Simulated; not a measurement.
`CC[N](C)[AlH2]` + `[OH][AlH2]` → `[AlH2][O][AlH2]` + `CCNC` at 500 K and 1 bar (ligand exchange at the Al–N bond).

Gas-phase electronic energies from the program, PBE0-D4/def2-TZVP geometries. CCSD(T)/CBS adds triple-zeta CCSD(T) − MP2 to the extrapolated MP2 energy (def2 sets, frozen cores). This one scheme is used for every species. Each species was taken in one conformer, which may not be the lowest.

```json
{"species": "`CC[N](C)[AlH2]`", "CCSD(T)/CBS energy (Eh)": "-416.90182", "H − E (kJ/mol)": "379.3", "S (J/(mol·K))": "423.3"}
{"species": "`[OH][AlH2]`", "CCSD(T)/CBS energy (Eh)": "-319.03157", "H − E (kJ/mol)": "95.7", "S (J/(mol·K))": "286.7"}
{"species": "`[AlH2][O][AlH2]`", "CCSD(T)/CBS energy (Eh)": "-561.69291", "H − E (kJ/mol)": "120.2", "S (J/(mol·K))": "358.4"}
{"species": "`CCNC`", "CCSD(T)/CBS energy (Eh)": "-174.26710", "H − E (kJ/mol)": "357.3", "S (J/(mol·K))": "359.1"}
```

H − E and S are ideal-gas, rigid-rotor, harmonic terms from PBE0-D4/def2-TZVP, for one conformer and one mirror image of each species. 1 Eh = 2625.50 kJ/mol, R = 8.31446 J/(mol·K).

Problem. By hand: ΔE, ΔH, ΔS and ΔG.

Solution. ΔE = (-561.69291) + (-174.26710) − (-416.90182) − (-319.03157) = -0.02662 Eh = -69.9 kJ/mol. Δ(H − E) = 120.2 + 357.3 − 379.3 − 95.7 = 2.5, so ΔH = -67.4 kJ/mol. ΔS = 358.4 + 359.1 − 423.3 − 286.7 = 7.5 J/(mol·K). ΔG = -67.4 − 500 × (7.5)/1000 = -71.2 kJ/mol.

Problem. By hand: the equilibrium constant, and the temperature at which ΔG would vanish if ΔH and ΔS stayed fixed.

Solution. log₁₀ K = −ΔG/(RT ln 10) = 7.4. ΔH and −TΔS have one sign here, so there is no such temperature.

The number of gas molecules stays the same, so ΔS is small and ΔH decides. A doubt of 5 kJ/mol in ΔE shifts log₁₀ K by 0.5 here. Other conformers and mirror images would add mixing entropy, several J/(mol·K) or more a flexible species. These are equilibria of isolated gas molecules and say nothing of rates. Largest T1 diagnostic: 0.013 (customary marks: 0.02 for closed shells, 0.045 for open ones).

ΔS is within the doubt of such terms, so its sign, and with it that verdict, could turn.

Wall times of runs on species here (5 to 15 atoms): PBE0-D4/def2-TZVP relaxation (4 runs), 2.9 to 28 s each; PBE0-D4/def2-TZVP vibrational analysis (4 runs), 22 s to 3 min each. They ran on 2 to 4 threads of Arm Neoverse V1 (where recorded). Some hosts were shared, and the program was a development build.
